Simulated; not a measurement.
Compare A (`[SiH3]/N=C/Cl`) with its isomer B (`C=N[SiH2]Cl`).

Calculated with an electronic-structure code (gas phase, PBE0-D4/def2-TZVP geometries, no zero-point term in ΔE). CBS: MP2 limit from def2 TZ/QZ plus the TZ coupled-cluster correction, frozen cores. DFT in def2-TZVPP. B3LYP here is the variant with VWN-RPA as its local correlation; programs differ in this. Each species was taken in one conformer, which may not be the lowest.

A:

Z-matrix (Å, degrees):
```
Si
N 1 1.740
H 1 1.492 2 111.9
H 1 1.482 2 107.7 3 120.7
H 1 1.482 2 107.6 3 -120.7
C 2 1.238 1 125.6 3 -0.1
Cl 6 1.747 2 122.3 1 -180.0
H 6 1.094 2 128.1 1 0.0
```

B:

Z-matrix (Å, degrees):
```
Si
N 1 1.722
Cl 1 2.066 2 113.1
H 1 1.478 2 108.1 3 119.3
H 1 1.478 2 108.1 3 -119.3
C 2 1.257 1 127.9 3 -0.0
H 6 1.099 2 123.8 1 -0.0
H 6 1.096 2 120.1 1 180.0
```

(1) Which isomer does CCSD(T)/CBS put lower? Give the gap. (An estimate is asked.)

(2) Give E(B) − E(A) in kcal/mol with B3LYP-D4, r2SCAN-D4, CCSD(T)/def2-SVP, BLYP-D4, B2PLYP, B3LYP, LDA (SPW92). (Best estimate.)

(3) Does the order hold for the free energy at 298.15 K (harmonic terms from PBE0-D4)? (An estimate is asked.)

Largest T1 diagnostic: 0.013.

Answers

(1) The program gave: B, by 33.3 kcal/mol.

(2) Computed: B3LYP-D4 -31.1, r2SCAN-D4 -30.7, CCSD(T)/def2-SVP -30.7, BLYP-D4 -29.2, B2PLYP -31.5, B3LYP -30.6, LDA (SPW92) -27.8. None reverses the order clearly.

(3) Computed: Yes: G(B) − G(A) = -31.1 kcal/mol, for one conformer each.

From PBE to PBE0 (25 % exact exchange), in def2-TZVPP and without D4, E(B) − E(A) moves by −2.3 kcal/mol. At CCSD(T), def2-SVP lies +2.5 kcal/mol from the extrapolated value and def2-TZVPP +1.1 kcal/mol.

Wall times of runs on species here (8 atoms): BLYP-D4/def2-TZVPP single point (2 runs), 1.9 to 2.4 s each; CCSD(T)/def2-SVP single point (2 runs), 1.9 to 2.5 s each; B3LYP-D4/def2-TZVPP single point (2 runs), 4 to 5.5 s each; r2SCAN-D4/def2-TZVPP single point (2 runs), 4.6 to 6 s each; CCSD(T)/def2-TZVPP single point (2 runs), 52 to 70 s each; PBE0-D4/def2-TZVP vibrational analysis (2 runs), 90 s to 2 min each. They ran on 2 threads of Arm Neoverse V1 or Arm Neoverse V2. The hosts were shared, so the times are rough. The program was a development build.
